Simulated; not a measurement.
nido-2,3-C2B4H8 (SiH3 for H, site b on B) (C₂H₁₀B₄Si), relaxed as a singlet with RKS PBE-D4/def2-SVP, starting from the GFN2-xTB geometry. Force threshold 0.02 eV/Å.

Another isomer (singlet) lies 0.06 eV lower at PBE0-D4/def2-TZVP; other spin states weren't run for this one.

Start:

Cartesian coordinates in Å:
```
B -0.730 1.309 0.338
B 1.433 -0.242 -0.489
B -0.090 -0.400 0.519
B -0.193 0.298 -1.058
C 0.256 1.960 -0.606
C 1.359 1.170 -1.028
Si -0.971 -2.008 1.214
H 0.065 2.885 -1.138
H -1.782 1.746 0.612
H 2.152 -1.075 -0.891
H -0.859 -2.136 2.685
H -0.411 -3.269 0.696
H -2.418 -2.081 0.949
H -0.746 0.061 -2.059
H 1.950 1.533 -1.861
H -0.234 0.646 1.336
H 1.217 -0.397 0.782
```

```tsv
step	energy (eV)	largest force component (eV/Å)	SCF passes
1	-12802.1952	1.077	19
2	-12802.4310	0.440	20
3	-12802.4599	0.143	21
4	-12802.4620	0.049	21
5	-12802.4623	0.010	22
```

Force components are those of the run's own axes.

End:

```xyz
17

B    -0.725    1.296    0.335
B     1.421   -0.241   -0.483
B    -0.074   -0.372    0.510
B    -0.157    0.355   -1.074
C     0.271    1.988   -0.601
C     1.382    1.192   -1.025
Si   -0.983   -2.027    1.219
H     0.014    2.899   -1.165
H    -1.835    1.649    0.649
H     2.099   -1.169   -0.849
H    -0.852   -2.131    2.718
H    -0.371   -3.265    0.620
H    -2.451   -2.013    0.888
H    -0.772    0.020   -2.053
H     1.963    1.503   -1.908
H    -0.175    0.668    1.380
H     1.244   -0.352    0.840
```

By distances, no bond broke or formed. The bond that changes most is B3–Si7, from 1.96 to 2.02 Å (atoms count from 1).

No frequencies were taken in this run, so the end may be a saddle point.

Run time 8.5 s (4 threads of Arm Neoverse V1 on a shared host).
